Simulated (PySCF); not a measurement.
The aim was a calculation of CCl₂F, charge +1, singlet, at a GFN2-xTB geometry (a state made from the parent by changing its charge) with MP2/6-31G in PySCF.

Input for PySCF:
```python
from pyscf import gto, scf, mp

mol = gto.Mole()
mol.atom = '''
    F    -0.043466    1.567312   -0.012402
    C    -0.007588    0.273610   -0.002165
    Cl    1.473223   -0.422390    0.037757
    Cl   -1.447533   -0.503931   -0.030427
'''
mol.basis = '6-31g'
mol.charge = 1
mol.spin = 0
mol.verbose = 5
mol.build()

mf = scf.RHF(mol)
mf.max_cycle = 4
mf.kernel()

pt = mp.MP2(mf)
pt.kernel()
print('E(MP2) = %.10f' % pt.e_tot)
```

What the program printed (banner, timings and long lists left out):

```
  mo_energy =
[-1.05221963e+02 -1.05221947e+02 -2.67049048e+01 -1.18632832e+01
 -1.09545548e+01 -1.09545233e+01 -8.42346000e+00 -8.42345292e+00
 -8.41816397e+00 -8.41815802e+00 -8.41724522e+00 -8.41723950e+00
 -2.02525685e+00 -1.58447485e+00 -1.49100609e+00 -1.18451380e+00
 -1.06771898e+00 -1.04569040e+00 -1.03405262e+00 -8.95987546e-01
 -8.44758893e-01 -8.14477705e-01 -7.74133027e-01 -7.71313492e-01
 -2.86221405e-01 -1.32256830e-01 -1.20772170e-02  2.96652362e-02
  2.06642868e-01  3.23080376e-01  3.23376001e-01  3.49130501e-01
  3.64967048e-01  3.90375699e-01  3.95773854e-01  4.81236270e-01
  4.88514355e-01  4.92110531e-01  6.81109308e-01  8.03836549e-01
  1.25940759e+00  1.30116171e+00  1.44798753e+00  2.04238123e+00]
E1 = -1853.4953667798368  E2 = 592.6712046556299  Ecoul = 662.6791973060807  Exc = -70.00799265045077
cycle= 3 E= -1055.75200934313  delta_E= -0.115  |g|= 0.0499  |ddm|= 0.664
  HOMO = -0.750438848634346  LUMO = -0.255708085697142  gap/eV = 13.46231
  mo_energy =
[-1.05154327e+02 -1.05154311e+02 -2.66586413e+01 -1.18279320e+01
 -1.08989514e+01 -1.08989202e+01 -8.36674871e+00 -8.36674156e+00
 -8.36161565e+00 -8.36160972e+00 -8.36072090e+00 -8.36071540e+00
 -2.00371801e+00 -1.55707763e+00 -1.46439986e+00 -1.16440559e+00
 -1.05045825e+00 -1.02793786e+00 -1.01461972e+00 -8.77834036e-01
 -8.25522785e-01 -7.93207760e-01 -7.53726883e-01 -7.50438849e-01
 -2.55708086e-01 -1.02534098e-01  1.09503845e-02  5.22342096e-02
  2.26013901e-01  3.36011546e-01  3.37956804e-01  3.62047984e-01
  3.77687729e-01  4.06048504e-01  4.08823685e-01  4.99709828e-01
  5.04270827e-01  5.13859694e-01  6.98698658e-01  8.23089093e-01
  1.27478120e+00  1.31439181e+00  1.46239462e+00  2.06267809e+00]
E1 = -1853.267062669968  E2 = 592.4417997754272  Ecoul = 662.4334037037312  Exc = -69.99160392830402
cycle= 4 E= -1055.75311011346  delta_E= -0.0011  |g|= 0.0164  |ddm|= 0.139
SCF not converged.
SCF energy = -1055.75311011346

******** <class 'pyscf.mp.mp2.RMP2'> ********
nocc = 24, nmo = 44
E1 = -1853.267062669968  E2 = 592.4417997754272  Ecoul = 662.4334037037312  Exc = -69.99160392830402
transform (ia|jb) incore
Init E(MP2) = -0.320422320092841
cycle = 1  E_corr(MP2) = -0.320572799646302  dE = -0.000150479553  norm(t2) = 0.000341201
cycle = 2  E_corr(MP2) = -0.3205731221185  dE = -3.22472198e-07  norm(t2) = 7.64122e-07
cycle = 3  E_corr(MP2) = -0.320573122660244  dE = -5.41743761e-10  norm(t2) = 1.97446e-09
E(RMP2) = -1056.07368323612  E_corr = -0.320573122660244
E(SCS-RMP2) = -1056.06193624166  E_corr = -0.308826128199243
E_corr(same-spin) = -0.0875326372996717
E_corr(oppo-spin) = -0.233040485360572
E(MP2) = -1056.0736832361
```

**Question.** Why isn't this the intended calculation, and what should change?

**Answer.** max_cycle is too small for the SCF. The run doesn't converge: `SCF not converged.`. Mend: leave the default of 50.
```diff
 mf = scf.RHF(mol)
-mf.max_cycle = 4
 mf.kernel()
```
The mended run converges to -1056.07133 Eh.
